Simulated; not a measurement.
A set of 12 reactions (substitution), with CCSD(T)/CBS values in kJ/mol:

| reaction | ΔE |
| --- | --- |
| `C[CH2][Mg][CH3]` + `[SiH3][SiH2]S` → `CS[SiH2][SiH3]` + `[CH3][Mg][CH3]` | -13.8 |
| `C[CH]1[CH2][Al]1[CH3]` + `[SiH3]N[SiH2]Cl` → `CN([SiH3])[SiH2]Cl` + `[CH3][Al]1[CH2][CH2]1` | 35.9 |
| `CC(O)[SiH3]` + HCl → `OC([SiH3])Cl` + CH₄ | 3.6 |
| `C/C=[CH]/[AlH2]` + H–F → `F/C=[CH]/[AlH2]` + CH₄ | 26.7 |
| `C[SiH](O)F` + `[OH][Al]([SH])[SH]` → `C[O][Al]([SH])[SH]` + `O[SiH2]F` | 112.0 |
| `CCCCCC(C)(C)C` + `[AlH2][SH]` → `CCC[S][AlH2]` + `CCC(C)(C)C` | 11.3 |
| `BNC(C)O` + `[NH2][Al]([OH])[OH]` → `C[NH][Al]([OH])[OH]` + `BNCO` | 65.6 |
| `CC(=S)CF` + `C=N` → `C=NCF` + `CC=S` | 7.7 |
| `CC[N](C)[InH2]` + `C[NH][AlH2]` → `CC[N](C)[AlH2]` + `C[NH][InH2]` | 8.4 |
| `[NH2][GeH]([OH])[CH2]F` + `CCN` → `CCNCF` + `[NH2][GeH2][OH]` | 4.3 |
| `[CH3][GaH][CH2]S` + `[SiH3]S` → `[SiH3]SCS` + `[CH3][GaH2]` | 57.2 |
| `C/C=[CH]/[AlH2]` + `CC(C)(C)S` → `CSC(C)(C)C` + `C=[CH][AlH2]` | 21.5 |

Calculated with an electronic-structure code (gas phase, PBE0-D4/def2-TZVP geometries, no zero-point term in ΔE). CBS: MP2 limit from def2 TZ/QZ plus the TZ coupled-cluster correction, frozen cores. This one scheme is used for every species. Double bonds are as drawn, so ΔE can hold a change between cis and trans. DFT in def2-TZVPP. B3LYP here is the variant with VWN-RPA as its local correlation; programs differ in this. def2 core potentials past Kr. For Ga, Ge, In, Mg outer-core shells are correlated without core-valence functions, which leaves a few kJ/mol of doubt a bond. Scalar relativity is left out up to krypton. Each species was taken in one conformer, which may not be the lowest. Close contacts that the SMILES don't draw, and that count in the energies: S···Ga 2.67 Å in `[CH3][GaH][CH2]S`.

(1) Give the mean, mean absolute and largest difference (level minus CCSD(T)/CBS, kJ/mol) for: PBE-D4, r2SCAN-D4, B3LYP-D4, ωB97X-V, B2PLYP, PBE, r2SCAN, PBE0, HF/def2-TZVPP, SCS-MP2/def2-TZVPP, CCSD/def2-TZVPP, MP2/def2-QZVPP, MP2/CBS(def2), CCSD/CBS(def2). (Estimate.)

The largest T1 diagnostic in the set is 0.016, for `C[NH][InH2]` (customary mark 0.02).

CCSD(T)/CBS is a level of theory with its own doubt, and the functionals carry their triple-zeta basis error, so these figures describe this set and don't rank the functionals.

Answers

(1) The calculation gave: 
```csv
level,mean,mean absolute,largest
PBE-D4,-5.4,5.8,-16.9
r2SCAN-D4,-3.8,4.6,-20.5
B3LYP-D4,-6.0,6.2,-16.3
ωB97X-V,-4.5,5.0,-16.4
B2PLYP,-4.0,4.6,-14.2
PBE,-5.6,6.6,-20.7
r2SCAN,-3.9,5.0,-21.6
PBE0,-3.7,4.9,-13.4
HF/def2-TZVPP,-6.0,8.1,-18.4
SCS-MP2/def2-TZVPP,-1.7,2.4,-7.2
CCSD/def2-TZVPP,-0.3,3.2,-5.3
MP2/def2-QZVPP,0.9,1.6,5.7
MP2/CBS(def2),1.1,2.4,7.6
CCSD/CBS(def2),0.2,1.0,2.5
```

Wall-clock times of runs on species here (2 to 29 atoms): PBE-D4/def2-TZVPP single point (46 runs), 0.2 to 15 s each on 2 to 8 threads, plus one NVIDIA H100 GPU for 3 of the runs; B3LYP-D4/def2-TZVPP single point (46 runs), 0.25 to 16 s each on 2 to 8 threads, plus one NVIDIA H100 GPU for 3 of the runs; MP2/def2-QZVPP single point (40 runs), 4.4 to 52 s each on 2 to 8 threads, plus one NVIDIA H100 GPU for 4 of the runs; PBE0-D4/def2-TZVP vibrational analysis (37 runs), 1.2 s to 5.1 min each on 2 to 8 threads. They ran on various AMD EPYC, Arm Neoverse and Intel Xeon processors (where recorded). Some hosts and some GPUs were shared, and the program was a development build.
